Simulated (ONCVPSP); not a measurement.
PBE ONCV dataset for Np, scalar-relativistic all-electron reference.

Np, optimised norm-conserving Vanderbilt (ONCV), made with ONCVPSP 4.0.1 (PBE, scalar-relativistic). Core [Xe] 4f14 5d10, reference 5f4 6s2 6p6 6d1 7s2. Waves: 6s+7s: rc 2.40 bohr, ncon 4, nbas 7, qcut 4.9 1/bohr, 2 projectors; 6p: rc 2.70 bohr, ncon 4, nbas 7, qcut 6.4 1/bohr, 1 projector; 6d: rc 2.80 bohr, ncon 4, nbas 8, qcut 3.4 1/bohr, 2 projectors, debl 3 Ha; 5f: rc 1.70 bohr, ncon 4, nbas 9, qcut 10.4 1/bohr, local. Local part: the f channel. Core correction: Teter function, fcfact 5.25, rcfact 1.1.

All-electron outer shells of the reference configuration (PBE, scalar-relativistic, ld1.x):

```json
{"shell": "5d", "level (eV)": "-104.66", "outermost node (bohr)": "0.42", "outermost maximum (bohr)": "0.78"}
{"shell": "6s", "level (eV)": "-49.96", "outermost node (bohr)": "0.76", "outermost maximum (bohr)": "1.32"}
{"shell": "6p", "level (eV)": "-23.99", "outermost node (bohr)": "0.87", "outermost maximum (bohr)": "1.58"}
{"shell": "7s", "level (eV)": "-4.30", "outermost node (bohr)": "1.71", "outermost maximum (bohr)": "3.42"}
{"shell": "5f", "level (eV)": "-4.27", "outermost node (bohr)": "0.43", "outermost maximum (bohr)": "1.02"}
{"shell": "6d", "level (eV)": "-2.26", "outermost node (bohr)": "1.05", "outermost maximum (bohr)": "2.35"}
```

What the tests gave:

```json
{
 "Cutoffs needed": "41 Ha and 46 Ha (the cutoffs (Ha) at which the residual kinetic energy of the hardest occupied pseudo-wave falls to 1 and 0.1 mHa per electron)",
 "Ghost test": "ghosts flagged at negative energy: s at -133.9 eV, p at -64.8 eV; GHOST(+) flagged for d at 100.6 eV; a true bound ghost makes a file unfit for plane-wave use",
 "Configuration tests": "1 of 4 tests not solved or not reliable",
 "rms error of d²Exc/dni dnj": "4.98 mHa without and 2.43 mHa with the model core"
}
```

Generation and tests took about 4 s on one core of a shared server CPU.
